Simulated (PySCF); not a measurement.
Cost against size for one kind of job: PySCF, PBE0-D3(BJ)/def2-SVP geometry optimisation, gas phase; work: geometry optimisation from a GFN2-xTB start. Hardware: one thread, x86-64 server, no GPU, shared host. The host was shared with other jobs, so the times are rough.

```csv
species (SMILES),atoms,electrons,basis functions,SCF cycles,gradient evaluations,wall time
[H]B([H])F,4,16,38,29,6,2.1 s
[S][Sc] (doublet state),2,37,49,46,5,5.5 s
[PH3]->[Pd]<-[PH3],9,82,97,28,4,35 s
[NH2][Re](=[O])(=[O])=[O],7,108,98,74,9,40 s
[SiH3][CH2][AlH2-][Cl],11,58,103,52,9,?
Fc1cccc(F)c1F,12,66,141,65,9,?
F[C@@]12C=C[C@@H](C1)[C@@H](Cl)C2,17,76,170,26,4,96 s
CCOc1ccccc1,19,66,176,33,5,80 s
BN(BCC=C)CC,21,60,177,67,10,2.3 min
C/C=C/C(C#N)=C\CC,20,66,181,36,5,?
N#C[C@@H]1CC[C@H]2C[C@@H]1C2,20,66,181,26,4,57 s
```

Task: Estimate the withheld figures.

Result: `[SiH3][CH2][AlH2-][Cl]`: 24 s; `Fc1cccc(F)c1F`: 65 s; `C/C=C/C(C#N)=C\CC`: 54 s.

Task: With all rows, how does the wall time grow with the number of basis functions N?

Result: A straight line through log(time) against log(N) has slope 2.2 between N = 38 and 181, and the rows scatter about it by a factor of about 1.5 (standard error of the fit). This is a fit to these rows, whose iteration counts differ, not the method's formal scaling.

Task: Which species took longest, and how many times the shortest run?

Result: `BN(BCC=C)CC`, at 2.3 min: about 66 times the shortest (2.1 s).
